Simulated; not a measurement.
# Telling isomers of C3H7Ge apart by their spectra

These gas-phase data were calculated for one isomer of C3H7Ge at B3LYP-D3(BJ)/def2-SVP (harmonic, unscaled wavenumbers; equilibrium rotational constants with average atomic masses):

| Item | Value |
| --- | --- |
| rotational constants | 30.71, 1.628, 1.57 GHz |
| all wavenumbers above 1500 cm⁻¹ | 3129, 3124, 3109, 3072, 3012, 2089, 2054, 1644 |
| dipole moment | 1.36 D (PBE0/def2-TZVPD) |

Candidates:

(1) `C/C=[CH]/[GeH2]`, a doublet
(2) `C1[CH2][GeH][CH2]1`, a doublet

**Question.** Which structure fits?

**Answer.** Candidate (1). 2 modes lie between 1900 and 2250 cm⁻¹, one for each Ge–H bond, while (2) has 1.

The same quantities for all candidates:

|  | rotational constants (GHz) | wavenumbers above 1500 cm⁻¹ | dipole (D) | E above the lowest, B3LYP-D3(BJ)/def2-SVP (kcal/mol) |
| --- | --- | --- | --- | --- |
| (1) | 30.71, 1.628, 1.57 | 3129, 3124, 3109, 3072, 3012, 2089, 2054, 1644 | 1.36 | 0.0 |
| (2) | 8.628, 4.266, 3.165 | 3145, 3143, 3084, 3073, 3073, 3001, 1958 | 0.72 | 0.1 |

Harmonic stretches to hydrogen usually lie a few per cent above observed fundamentals. Each candidate is one conformer. Open shells are spin-unrestricted. Programs: an electronic-structure code.

Timing: 6 timed runs behind this (inputs of 11 atoms) took 15 s to 3.8 min of wall time each (median 64 s), on 2 threads of Arm Neoverse V1. Launch command: `dft run input.yaml --threads 2 --pin off --max-ram 4350MiB --events-out events.jsonl --progress --plain --runs-dir runs`. The hosts were shared with other jobs. The program was a development build.
